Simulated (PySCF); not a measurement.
C₇H₅ClF₄.
SMILES: `FC(F)=C(F)[C@@H]1C[C@@]21C[C@@]2(F)Cl`

Torsions of this conformer, `[F:1][C:2]([F:3])=[C:4]([F:5])[C@@H:6]1[CH2:7][C@:8]12[CH2:9][C@@:10]2([F:11])[Cl:12]`: C2–C4–C6–C7 -150°.

The closed-shell ground state was solved at several levels (PySCF, density fitting, gas phase, non-relativistic). One conformer (not necessarily the lowest) at the PBE0-D3(BJ)/def2-SVP geometry, without solvent, vibrations or thermal averaging.

```
              level  basis functions  HOMO (eV)  LUMO (eV)  gap (eV)  dipole (D)
CAM-B3LYP/def2-SVPD              299      -8.56       0.84      9.40        1.47
   wB97X-D/pcSseg-2              509      -8.88       1.74     10.62        1.35
```

Q: What might PBE0/pcSseg-1 (236 basis functions) give for the same quantities?

A: HOMO -7.08 eV, LUMO 0.00 eV, gap 7.08 eV, dipole 1.29 D.

Q: Over all these levels, which gives the widest orbital gap and which the narrowest?

A: wB97X-D/pcSseg-2 (range-separated hybrid) has the widest, 10.62 eV, and PBE0/pcSseg-1 (global hybrid, 25 % exact exchange) the narrowest, 7.08 eV. Functional and basis both differ between the two, so the spread mixes both effects.

Q: How far do the dipole and the HOMO energy spread over the levels?

A: The dipole runs from 1.29 to 1.47 D (mean 1.37 D) and the HOMO from -8.88 to -7.08 eV.

Wall-clock times with 17 atoms in the input: PBE0/pcSseg-1 NMR shielding, 32 s; TDDFT CAM-B3LYP/def2-SVPD, 68 s; wB97X-D/pcSseg-2 NMR shielding, 2 min. They ran on 2 threads of Intel Xeon Platinum 8488C. The times give a sense of scale, and aren't a controlled comparison. The hosts were shared with other jobs, which can slow a run.
